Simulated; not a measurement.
The gradient vanishes at this geometry of [ZrHCl2]+.

```xyz
4

Zr     0.0752     0.0000     0.0000
Cl    -0.9846     0.0000     2.0144
Cl    -0.9846     0.0000    -2.0144
H      1.8940     0.0000     0.0000
```
Charge +1, spin multiplicity 1.

Task: A frequency calculation with PBE/def2-TZVP with def2 ECPs, restricted as run follows. What does it show?

Result: First-order saddle, 287i cm⁻¹. Modes (cm⁻¹): 287i, 96, 426, 429, 592, 1762. The lowest imaginary mode moves mainly H4. Stepping along it and relaxing lowers the energy by 40.08 kJ/mol: the bonds are kept, in a shape that is pyramidal, angles summing to 302° (that point against this one: sorted bond angles differing by up to 20°), and the point group is then Cs (minimum).
